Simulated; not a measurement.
Series: M6O4(OH)4(formate)12 clusters. Isolated molecules, 0 K electronic values unless said otherwise. Each species was relaxed from one start; no search for lower structures was made at this level. Multiplicities of some members were assumed. In the def2 sets, heavy atoms carry core potentials.

Computed with PBE-D3(BJ)/def2-SVP run with an electronic-structure code.

```csv
species,HOMO (eV),LUMO (eV)
Zr6 (Zr6O4(OH)4(HCO2)12),-6.55,-2.60
Hf6,…,…
"Zr3Hf3, Hf on one face (Zr3Hf3O4(OH)4(HCO2)12, Hf on one face)",-6.54,-2.53
"Zr4Hf2, Hf opposite (Zr4Hf2O4(OH)4(HCO2)12, Hf opposite)",-6.54,-2.55
```

Task: Some entries are withheld; supply them.

Result: 
- Hf6, HOMO (eV): -6.53
- Hf6, LUMO (eV): -2.46
